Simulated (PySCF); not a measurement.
Job file and geometry (Å, from GFN2-xTB) of a spin–spin coupling run on C$_{3}$H$_{9}$AsFGa, PySCF 2.14.0, density-fitted response routines, B3LYP/pcJ-1 As:pcSseg-1 Ga:pcSseg-1 indirect spin-spin coupling, non-relativistic, gas phase; density fitting, a coarse starting grid and PySCF grid level 2 are the driver's defaults:

```
$ OMP_NUM_THREADS=1 python probes_run.py task.json out

{"job": {"kind": "j", "xc": "B3LYP", "basis": "pcJ-1"}, "charge": 0, "multiplicity": 1}
C     -1.828733    -1.054079     1.169412
C     -1.837927    -0.718810    -0.111229
Ga    -0.564242     0.607492    -0.972835
C      0.518493     2.281858    -0.548250
F     -0.607558     0.306159    -2.723722
As     1.718897    -0.893059     0.680863
H     -2.517565    -1.777542     1.587027
H     -1.133504    -0.609609     1.874221
H     -2.559124    -1.181161    -0.784465
H      1.520030     2.144760    -0.965040
H      0.068764     3.153442    -1.027036
H      0.598859     2.461249     0.524391
H      1.741640    -2.249366     1.318862
H      3.218960    -0.926485     0.619328
H      1.658594    -1.536861    -0.663440
```

**Question.** What does the program print?

**Answer.** 
```
coarse grid: 57840 points
cycle   1  E = -4379.7854661696  dE = -1.283e+00  |g| = 1.478e+00  |ddm| = 3.260e+00
cycle   2  E = -4379.3397012596  dE =  4.458e-01  |g| = 2.213e+00  |ddm| = 2.011e+00
cycle   3  E = -4379.9656209518  dE = -6.259e-01  |g| = 4.682e-01  |ddm| = 1.543e+00
cycle   4  E = -4379.9962047316  dE = -3.058e-02  |g| = 1.252e-01  |ddm| = 3.255e-01
cycle   5  E = -4379.9982847085  dE = -2.080e-03  |g| = 3.062e-02  |ddm| = 9.605e-02
cycle   6  E = -4379.9984104289  dE = -1.257e-04  |g| = 8.546e-03  |ddm| = 2.401e-02
cycle   7  E = -4379.9984211227  dE = -1.069e-05  |g| = 4.269e-03  |ddm| = 8.163e-03
cycle   8  E = -4379.9984254515  dE = -4.329e-06  |g| = 7.698e-04  |ddm| = 3.212e-03
final grid: 119944 points
cycle   9  E = -4379.9983646917  dE =  1.672e-07  |g| = 1.228e-03  |ddm| = 1.897e-03
cycle  10  E = -4379.9983639604  dE =  7.313e-07  |g| = 2.182e-03  |ddm| = 2.588e-03
cycle  11  E = -4379.9983650069  dE = -1.046e-06  |g| = 2.221e-04  |ddm| = 1.639e-03
cycle  12  E = -4379.9983650165  dE = -9.577e-09  |g| = 1.826e-05  |ddm| = 1.659e-04
cycle  13  E = -4379.9983650165  dE = -6.276e-11  |g| = 7.088e-06  |ddm| = 2.028e-05
converged SCF energy = -4379.9983650165

Indirect spin-spin couplings (Hz)
  i      j    bonds     total        FC       PSO       DSO        SD
  0 C    1 C    1     69.652    79.624   -10.177     0.206         -
  0 C    3 C    3     -0.623    -0.607     0.040    -0.056         -
  0 C    4 F    3      9.678     5.590     3.169    -0.435     1.354
  0 C    6 H    1    162.801   161.942     0.194     0.665         -
  0 C    7 H    1    163.432   162.392     0.230     0.810         -
  0 C    8 H    2     -3.095    -1.317    -1.410    -0.368         -
  0 C    9 H    4     -0.194    -0.006     0.113    -0.302         -
  0 C   10 H    4     -0.199    -0.044     0.122    -0.277         -
  0 C   13 H    4      1.596     2.022     0.147    -0.572         -
  0 C   14 H    4      0.362     0.354     0.034    -0.025         -
  1 C    3 C    2     15.097    15.325    -0.083    -0.145         -
  1 C    4 F    2     17.305    19.423    -2.798    -0.212     0.893
  1 C    6 H    2     -2.742    -1.068    -1.287    -0.388         -
  1 C    7 H    2     -0.420     1.144    -1.328    -0.236         -
  1 C    8 H    1    163.593   162.686    -0.167     1.074         -
  1 C    9 H    3      0.560     0.969     0.138    -0.547         -
  1 C   10 H    3     -0.886    -0.542     0.110    -0.454         -
  1 C   11 H    3     -2.022    -1.778    -0.027    -0.217         -
  1 C   12 H    3      0.020     0.022     0.037    -0.039         -
  1 C   13 H    3      3.281     3.715     0.146    -0.580         -
  1 C   14 H    3      0.751     0.623    -0.081     0.209         -
  3 C    4 F    2      7.863    12.343    -5.191    -0.350     1.061
  3 C    6 H    4      2.633     2.762     0.174    -0.303         -
  3 C    7 H    4      1.332     1.383    -0.073     0.021         -
  3 C    8 H    3      2.880     3.255     0.200    -0.575         -
  3 C    9 H    1    138.122   135.630     1.536     0.956         -
  3 C   10 H    1    139.186   136.798     1.503     0.885         -
  3 C   11 H    1    142.238   139.873     1.448     0.917         -
  3 C   12 H    3      4.876     5.295     0.160    -0.580         -
  3 C   13 H    3      0.221     0.325     0.048    -0.152         -
  3 C   14 H    3     -0.947    -0.865     0.016    -0.098         -
  4 F    6 H    4      7.214     7.263     1.251    -1.276    -0.024
  4 F    7 H    4      0.803     1.545     0.960    -1.900     0.198
  4 F    8 H    3     -4.371    -3.473    -0.856     0.362    -0.404
  4 F    9 H    3     -3.724    -2.456    -0.701    -0.288    -0.279
  4 F   10 H    3     -3.230    -2.172    -0.460    -0.504    -0.094
  4 F   11 H    3     13.183    15.136     0.046    -2.528     0.528
  4 F   12 H    3     -1.158    -0.185     0.524    -1.479    -0.018
  4 F   13 H    3     -0.629     0.122     0.476    -1.218    -0.009
  4 F   14 H    3      1.239     0.259    -0.235     1.120     0.095
  6 H    7 H    2      2.708     1.974     3.588    -2.854         -
  6 H    8 H    3     14.790    14.864     0.218    -0.292         -
  6 H    9 H    5     -0.591    -0.136     0.818    -1.272         -
  6 H   10 H    5     -0.490    -0.117     0.757    -1.130         -
  6 H   11 H    5     -0.373    -0.220     0.534    -0.687         -
  6 H   12 H    5      0.392     0.063     0.128     0.200         -
  6 H   13 H    5     -1.462    -0.365     0.761    -1.858         -
  6 H   14 H    5      0.154     0.253     0.509    -0.608         -
  7 H    8 H    3     22.368    22.434     2.645    -2.710         -
  7 H    9 H    5     -0.475    -0.133     0.249    -0.591         -
  7 H   10 H    5     -0.312    -0.009     0.365    -0.668         -
  7 H   11 H    5      0.183    -0.113    -0.827     1.123         -
  7 H   12 H    5      0.787     0.478    -0.554     0.864         -
  7 H   13 H    5     -1.919     0.058     0.519    -2.495         -
  7 H   14 H    5     -0.749     0.002     0.157    -0.909         -
  8 H    9 H    4     -1.182    -0.164     0.940    -1.958         -
  8 H   10 H    4     -0.676     0.140     0.719    -1.535         -
  8 H   11 H    4     -1.049    -0.313     0.852    -1.587         -
  8 H   13 H    4     -0.902     0.255     0.793    -1.950         -
  8 H   14 H    4      0.673     0.363     0.174     0.136         -
  9 H   10 H    2    -13.956   -15.162     2.934    -1.727         -
  9 H   11 H    2    -12.001   -13.283     2.978    -1.696         -
  9 H   12 H    4     -0.847     0.934     0.645    -2.425         -
  9 H   14 H    4      0.241     0.049    -0.376     0.568         -
 10 H   11 H    2    -11.719   -12.846     3.064    -1.937         -
 10 H   12 H    4      3.366     4.528     0.877    -2.040         -
 10 H   13 H    4     -0.213     0.241     0.700    -1.155         -
 10 H   14 H    4     -1.061    -0.602     0.714    -1.172         -
 11 H   12 H    4     -1.606    -0.101     0.515    -2.020         -
 11 H   13 H    4     -0.606    -0.105     0.118    -0.619         -
 11 H   14 H    4     -0.516     0.271     0.424    -1.211         -
 12 H   13 H    2    -15.060   -14.968     0.537    -0.629         -
 12 H   14 H    2    -15.998   -15.941     0.472    -0.529         -
 13 H   14 H    2    -15.530   -15.462     0.498    -0.566         -
```

Size and cost of the density-fitted run: 280 basis functions, 3.5 min wall time on 1 thread of an Arm Neoverse N1, shared host; peak memory 1.3 GiB.
